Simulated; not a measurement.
A set of 12 reactions (isomerisation), with CCSD(T)/CBS values in kJ/mol:

```
                                 reaction      ΔE
      `C=C[Si](O)(O)O` → `O=C([SiH3])OCO`   458.4
           `CB(C)O[SiH3]` → `BO[SiH](C)C`     0.5
           `C[SiH](N)CS` → `CN(C)[SiH2]S`    35.0
                   `C1=CCOC1` → `C=COC=C`    56.9
                     `OC1=CS1` → `O=C=CS`  -169.9
`[CH3][Al]([NH2])[OH]` → `C[NH][AlH][OH]`    90.3
                  `CC1C=CCC1` → `CCC#CCC`   105.2
           `FC1(Cl)CCC1` → `C/C(Cl)=C/CF`    -4.2
          `N[SiH]1C=C1S` → `C[SiH](S)C#N`  -176.2
                       `CNC=O` → `NC1CO1`   128.7
  `FCN[SiH2][SiH3]` → `N[SiH2]C(F)[SiH3]`    -8.9
          `OC[SiH](S)Cl` → `O[SiH](S)CCl`   -40.3
```

Calculated with an electronic-structure code (gas phase, PBE0-D4/def2-TZVP geometries, no zero-point term in ΔE). CCSD(T)/CBS adds triple-zeta CCSD(T) − MP2 to the extrapolated MP2 energy (def2 sets, frozen cores). Functionals use def2-TZVPP. B3LYP here is the variant with VWN-RPA as its local correlation; programs differ in this. Each species was taken in one conformer, which may not be the lowest.

(1) Give the mean, mean absolute and largest difference (level minus CCSD(T)/CBS, kJ/mol) for: PBE-D4, ωB97M-V, B2PLYP, PBE, r2SCAN, B3LYP, HF/def2-TZVPP, SCS-MP2/def2-TZVPP, CCSD(T)/def2-TZVPP, HF/def2-QZVPP, MP2/def2-QZVPP, SCS-MP2/def2-QZVPP, HF/CBS(def2), MP2/CBS(def2). (Estimate.)

The largest T1 diagnostic in the set is 0.016, for `O=C=CS` (customary mark 0.02).

CCSD(T)/CBS is a level of theory with its own doubt, and the functionals carry their triple-zeta basis error, so these figures describe this set and don't rank the functionals.

Results:

(1) Computed: 
| level | mean | mean absolute | largest |
| --- | --- | --- | --- |
| PBE-D4 | -2.1 | 12.3 | -66.0 |
| ωB97M-V | -0.8 | 4.6 | -19.5 |
| B2PLYP | -5.6 | 8.7 | -20.5 |
| PBE | -3.2 | 12.9 | -68.9 |
| r2SCAN | -0.9 | 7.9 | -31.7 |
| B3LYP | -7.4 | 13.1 | -34.5 |
| HF/def2-TZVPP | -9.0 | 14.7 | -38.9 |
| SCS-MP2/def2-TZVPP | -4.6 | 5.6 | -18.9 |
| CCSD(T)/def2-TZVPP | -2.7 | 4.5 | -15.5 |
| HF/def2-QZVPP | -8.6 | 14.0 | -37.9 |
| MP2/def2-QZVPP | 1.5 | 3.4 | 13.9 |
| SCS-MP2/def2-QZVPP | -2.9 | 4.1 | -12.2 |
| HF/CBS(def2) | -8.6 | 13.9 | -37.8 |
| MP2/CBS(def2) | 2.5 | 4.9 | 19.3 |

Wall-clock times of runs on species here (6 to 16 atoms): PBE-D4/def2-TZVPP single point (24 runs), 1.1 to 8.5 s each on 2 to 4 threads, plus one NVIDIA H100 GPU for 2 of the runs; B97M-V/def2-TZVPP single point (15 runs), 3 to 18 s each on 2 to 4 threads, plus one NVIDIA H100 GPU for 2 of the runs; PBE0-D4/def2-TZVP relaxation (24 runs), 10 s to 5 min each on 2 to 4 threads, plus one NVIDIA H100 GPU for 2 of the runs; CCSD(T)/def2-TZVPP single point (24 runs), 15 s to 14 min each on 2 to 4 threads, plus one NVIDIA H100 GPU for 2 of the runs. They ran on various AMD EPYC, Arm Neoverse and Intel Xeon processors (where recorded). Some hosts and some GPUs were shared, and the program was a development build.
